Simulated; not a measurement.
Gas-phase electronic energies from the program, PBE0-D4/def2-TZVP geometries. CBS: MP2 limit from def2 TZ/QZ plus the TZ coupled-cluster correction, frozen cores. Functionals use def2-TZVPP. B3LYP here is the variant with VWN-RPA as its local correlation; programs differ in this. One conformer a species, not always the lowest.

`B[Si](C)(N)O` + `NC(=O)S` → `BNC(=O)S` + `C[SiH](N)O`  (cleavage of the B–Si bond)

```csv
level,ΔE (kJ/mol),difference from CCSD(T)/CBS
LDA (SPW92),-159.8,-2.1
B3LYP-D4,-156.8,0.9
B2PLYP,-162.1,-4.4
revPBE,-146.7,11.0
B3LYP,-158.6,-0.9
BHLYP,-161.5,-3.8
LC-ωPBE,-152.0,5.7
HF/def2-SVP,-170.2,-12.5
CCSD/def2-TZVPP,-159.1,-1.4
CCSD/CBS(def2),-156.2,1.5
CCSD(T)/CBS,-157.7,0
```

Largest T1 diagnostic among the species: 0.016.

At CCSD(T), def2-SVP lies −20.5 kJ/mol from the extrapolated value and def2-TZVPP −2.9 kJ/mol. From BLYP to BHLYP (50 % exact exchange), in def2-TZVPP and without D4, ΔE moves by −4.9 kJ/mol.

CCSD(T)/CBS has its own doubt, a few kJ/mol and more with outer-core shells, so smaller differences from it don't rank the levels.

Wall times of runs on species here (7 to 13 atoms): LC-wPBE/def2-TZVPP single point (3 runs), 1.8 to 4.1 s each; PBE0-D4/def2-TZVP vibrational analysis (4 runs), 62 s to 3 min each. They ran on 2 to 4 threads of various AMD EPYC, Arm Neoverse and Intel Xeon processors (where recorded). Some hosts were shared, and the program was a development build.
